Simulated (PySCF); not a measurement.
Job file and geometry (Å, from GFN2-xTB) of an NMR shielding run on SMILES CCNB(C)[SiH2]C, C$_{4}$H$_{14}$BNSi, GIAO PBE0/pcSseg-1 NMR shielding, non-relativistic, gas phase in PySCF; density fitting, a coarse starting grid and PySCF grid level 2 are the driver's defaults:

```
$ OMP_NUM_THREADS=1 python probes_run.py task.json out

{"job": {"kind": "nmr", "xc": "PBE0", "basis": "pcSseg-1"}, "charge": 0, "multiplicity": 1}
C     -2.941910    -0.861437     0.826025
C     -2.069941    -0.364062    -0.326744
N     -1.163952     0.675655     0.109672
B      0.215782     0.656274     0.190958
C      0.924666     1.944786     0.800207
Si     1.271763    -0.899328    -0.389991
C      3.118963    -0.491674    -0.645787
H     -2.307746    -1.223386     1.631492
H     -3.572362    -0.061880     1.210582
H     -3.580365    -1.676926     0.495181
H     -2.710989     0.017547    -1.132167
H     -1.484195    -1.194240    -0.721598
H     -1.671067     1.486617     0.444412
H      0.229152     2.739048     1.077409
H      1.496132     1.680415     1.691171
H      1.643429     2.368892     0.098395
H      1.238672    -2.037105     0.564864
H      0.849831    -1.524695    -1.668675
H      3.687087    -1.376498    -0.913026
H      3.256029     0.235383    -1.443397
H      3.562099    -0.076446     0.255248
```

Q: What does the program print?

A: 
```
coarse grid: 16800 points
cycle   1  E = -529.4219147910  dE =  3.794e-01  |g| = 5.296e-01  |ddm| = 3.814e+00
cycle   2  E = -529.4100582644  dE =  1.186e-02  |g| = 5.766e-01  |ddm| = 9.609e-01
cycle   3  E = -529.4961752952  dE = -8.612e-02  |g| = 4.395e-02  |ddm| = 5.208e-01
cycle   4  E = -529.4965157503  dE = -3.405e-04  |g| = 2.551e-02  |ddm| = 5.672e-02
cycle   5  E = -529.4966482092  dE = -1.325e-04  |g| = 7.546e-03  |ddm| = 2.050e-02
cycle   6  E = -529.4966608611  dE = -1.265e-05  |g| = 1.718e-03  |ddm| = 8.152e-03
cycle   7  E = -529.4966615961  dE = -7.350e-07  |g| = 3.302e-04  |ddm| = 1.947e-03
final grid: 154168 points
cycle   8  E = -529.5337467356  dE = -3.945e-05  |g| = 9.222e-03  |ddm| = 2.732e-02
cycle   9  E = -529.5337390839  dE =  7.652e-06  |g| = 1.087e-02  |ddm| = 1.627e-02
cycle  10  E = -529.5337682275  dE = -2.914e-05  |g| = 1.100e-03  |ddm| = 8.659e-03
cycle  11  E = -529.5337684910  dE = -2.635e-07  |g| = 2.367e-04  |ddm| = 8.817e-04
cycle  12  E = -529.5337685023  dE = -1.129e-08  |g| = 5.847e-05  |ddm| = 2.237e-04
cycle  13  E = -529.5337685031  dE = -8.479e-10  |g| = 1.674e-05  |ddm| = 7.790e-05
converged SCF energy = -529.5337685031

GIAO shielding tensors (ppm)
atom      isotropic    diamagn.    paramagn.     s11        s22        s33       span
  0 C      165.047     247.433     -82.387    147.212    162.072    185.857     38.645
  1 C      138.625     244.718    -106.093    119.084    129.892    166.898     47.813
  2 N       99.864     323.557    -223.693    -15.117    139.853    174.856    189.973
  3 B       54.992     199.943    -144.951     18.166     30.849    115.960     97.794
  4 C      174.608     254.010     -79.402    161.147    171.496    191.181     30.035
  5 Si     437.669     882.702    -445.033    398.334    420.671    494.003     95.669
  6 C      196.823     251.979     -55.156    191.311    199.165    199.992      8.681
  7 H       30.606      30.666      -0.059     26.852     29.818     35.150      8.298
  8 H       30.537      28.869       1.668     26.888     28.686     36.037      9.149
  9 H       30.558      27.599       2.959     26.391     27.530     37.753     11.362
 10 H       28.389      29.930      -1.541     23.616     27.676     33.876     10.260
 11 H       28.463      32.499      -4.036     23.399     29.412     32.579      9.180
 12 H       26.764      35.173      -8.409     21.371     28.518     30.403      9.032
 13 H       31.508      32.478      -0.970     27.567     30.141     36.816      9.249
 14 H       31.040      32.155      -1.115     27.205     29.779     36.135      8.930
 15 H       30.987      32.206      -1.219     26.539     30.362     36.061      9.522
 16 H       27.784      30.747      -2.963     23.893     27.125     32.334      8.441
 17 H       27.752      30.999      -3.247     23.398     27.634     32.225      8.827
 18 H       31.499      28.712       2.787     26.359     28.498     39.641     13.281
 19 H       31.733      30.941       0.793     27.415     29.107     38.679     11.264
 20 H       31.654      30.952       0.702     26.872     29.693     38.396     11.524
```

Size and cost of the density-fitted run: 196 basis functions, 58 s wall time on 1 thread of an Arm Neoverse N1, shared host; peak memory 0.91 GiB.
